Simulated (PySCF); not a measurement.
ECD: `C#C[C@@H](Br)[C@@H](F)C=C`, C₆H₆BrF

Geometry (Å), atoms numbered from 1 in this order:
```xyz
14

C     3.2140   -0.5080    0.8920
C     2.1319   -0.0143    0.7573
C     0.8384    0.5700    0.5199
Br    1.0221    2.0419   -0.7885
C    -0.1640   -0.4643   -0.0276
F    -0.2530   -1.4675    0.9152
C    -1.5143    0.1379   -0.2893
C    -2.5501   -0.0121    0.5137
H     4.1573   -0.9404    1.0435
H     0.4395    1.0285    1.4292
H     0.2415   -0.9306   -0.9368
H    -1.5742    0.7258   -1.1934
H    -2.4888   -0.6070    1.4097
H    -3.5010    0.4397    0.2931
```

Method: PySCF 2.14.0, TDDFT wB97X-D/aug-cc-pVDZ circular dichroism and optical rotation, one conformer, gas phase. Geometry: GFN2-xTB.

The molecule is flexible and this is one conformer; a measurement averages over conformers. The calculation is non-relativistic, which matters for the atoms heavier than Zn.

Problem. Assign R or S to each stereocentre.

Solution. C3 R, C5 S.

Problem. Which excitations and rotatory strengths does the calculation give?

Solution. Rotatory strengths R in 10⁻⁴⁰ esu² cm², velocity form and length form (origin at the centre of mass); f in length form.
| state | E (eV) | λ (nm) | f | R (velocity) | R (length) | main |
| --- | --- | --- | --- | --- | --- | --- |
| 1 | 5.55 | 223 | 0.018 | +0.9 | +1.7 | HOMO→LUMO 0.51, HOMO−2→LUMO 0.30 |
| 2 | 5.57 | 223 | 0.007 | -1.7 | -2.4 | HOMO−1→LUMO 0.75, HOMO−2→LUMO 0.12 |
| 3 | 5.90 | 210 | 0.002 | -5.9 | -6.1 | HOMO−3→LUMO 0.83 |
| 4 | 6.33 | 196 | 0.065 | +9.4 | +9.6 | HOMO−4→LUMO 0.61, HOMO→LUMO 0.12 |
| 5 | 6.67 | 186 | 0.010 | -3.0 | -2.8 | HOMO→LUMO+9 0.15, HOMO−4→LUMO+9 0.09 |
| 6 | 6.77 | 183 | 0.007 | -9.5 | -9.6 | HOMO−2→LUMO 0.36, HOMO→LUMO 0.20 |
| 7 | 7.26 | 171 | 0.059 | -41.0 | -40.7 | HOMO→LUMO+1 0.41, HOMO→LUMO+2 0.11 |
| 8 | 7.36 | 169 | 0.320 | +115.3 | +116.7 | HOMO→LUMO+4 0.19, HOMO→LUMO+3 0.15 |
| 9 | 7.42 | 167 | 0.139 | -19.7 | -20.2 | HOMO−1→LUMO+1 0.21, HOMO−1→LUMO+3 0.10 |
| 10 | 7.59 | 163 | 0.130 | +21.1 | +21.7 | HOMO−2→LUMO+1 0.20, HOMO−1→LUMO+1 0.09 |
| 11 | 7.69 | 161 | 0.057 | +31.7 | +31.2 | HOMO−1→LUMO+1 0.18, HOMO−1→LUMO+3 0.09 |
| 12 | 7.77 | 160 | 0.119 | -36.2 | -36.0 | HOMO−1→LUMO+9 0.09 |
| 13 | 7.84 | 158 | 0.027 | -1.6 | -1.4 | HOMO−3→LUMO+1 0.28, HOMO−3→LUMO+5 0.11 |
| 14 | 7.88 | 157 | 0.044 | -32.0 | -32.1 | HOMO→LUMO+4 0.25, HOMO→LUMO+3 0.21 |
| 15 | 7.91 | 157 | 0.040 | -14.9 | -15.0 | HOMO−4→LUMO+1 0.20, HOMO−1→LUMO+2 0.15 |
| 16 | 8.01 | 155 | 0.015 | +13.2 | +13.2 | HOMO−2→LUMO+4 0.20, HOMO−2→LUMO+3 0.20 |

Among the states computed, the strongest CD band (largest |R|) is state 8. The largest dissymmetry factor in size, g = 4R/(D+G), with D and G the electric and magnetic dipole strengths, is -0.03 for state 3 (velocity form, f = 0.002), among bands with |R| over 0.5. The mirror image has the same energies and oscillator strengths and all R with the opposite sign.

The PySCF run behind this (14 atoms in its input) took 3.1 min of wall time on one thread of Arm Neoverse V1, with a peak memory of 1.2 GiB. The host was shared with other jobs.
